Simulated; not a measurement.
Consider the redistribution: `[SiH3][O][Al]([SH])[SH]` + `COB(O)Br` → `[SH][Al]([SH])[Br]` + `COB(O)O[SiH3]`.

Program: an electronic-structure code. Geometries: PBE0-D4/def2-TZVP. ΔE: electronic, gas phase. CCSD(T)/CBS adds triple-zeta CCSD(T) − MP2 to the extrapolated MP2 energy (def2 sets, frozen cores). DFT in def2-TZVPP. B3LYP here is the variant with VWN-RPA as its local correlation; programs differ in this. For Br outer-core shells are correlated without core-valence functions, which leaves a few kJ/mol of doubt a bond. Scalar relativity is left out up to krypton. Each species was taken in one conformer, which may not be the lowest.

```csv
level,ΔE (kcal/mol)
PBE0-D4,-10.5
B3LYP-D4,-9.5
ωB97M-V,-10.1
B2PLYP,-9.2
PBE,-9.5
CCSD(T)/def2-TZVPP,-9.5
MP2/def2-QZVPP,-8.7
CCSD/CBS(def2),-10.2
```

Q: What does CCSD(T)/CBS give? (Best estimate.)

A: the program gave: -9.9 kcal/mol. The listed levels differ from it by -0.6, 0.4, -0.2, 0.7, 0.4, 0.4, 1.2, -0.3 kcal/mol.

Largest T1 diagnostic among the species: 0.012.

In def2-TZVPP, CCSD(T) changes the Hartree–Fock value by +2.8 kcal/mol (the triples alone add +0.3 kcal/mol) and MP2 changes it by +3.8 kcal/mol. From PBE to PBE0 (25 % exact exchange), in def2-TZVPP and without D4, ΔE moves by −1.1 kcal/mol.

CCSD(T)/CBS has its own doubt, a few kJ/mol and more with outer-core shells, so smaller differences from it don't rank the levels.

Wall times of runs on species here (6 to 13 atoms): PBE0-D4/def2-TZVPP single point (4 runs), 2.2 to 4.6 s each on 2 to 4 threads, plus one NVIDIA H100 GPU for one of the runs; PBE0-D4/def2-TZVP vibrational analysis (3 runs), 2.1 to 2.7 min each on 2 to 4 threads. They ran on AMD EPYC 7R13 or Arm Neoverse V1 (where recorded). Some hosts and some GPUs were shared, and the program was a development build.
